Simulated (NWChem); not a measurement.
```csv
,SMILES,formula,geometry optimised at
A,[SiH3][TeH],SiH4Te,PBE0/def2-SVP
B,ClBOC(C)=O,C2H4BClO2,PBE0/def2-SVP
C,[SiH2](F)SC,CH5FSSi,B3LYP/6-31G* (spherical d)
D,[OH][Bi]([F])[F],BiHOF2,PBE-D3(BJ)/def2-SVP
```

### Question
Rank by dipole moment, lowest first, as NWChem gives it at M06-L/def2-SVP; def2 core potentials past Kr. Flexible species stand in one conformer each, which need not be the lowest.

### Answer
A (0.40 D), C (1.76 D), B (2.74 D), D (3.47 D)
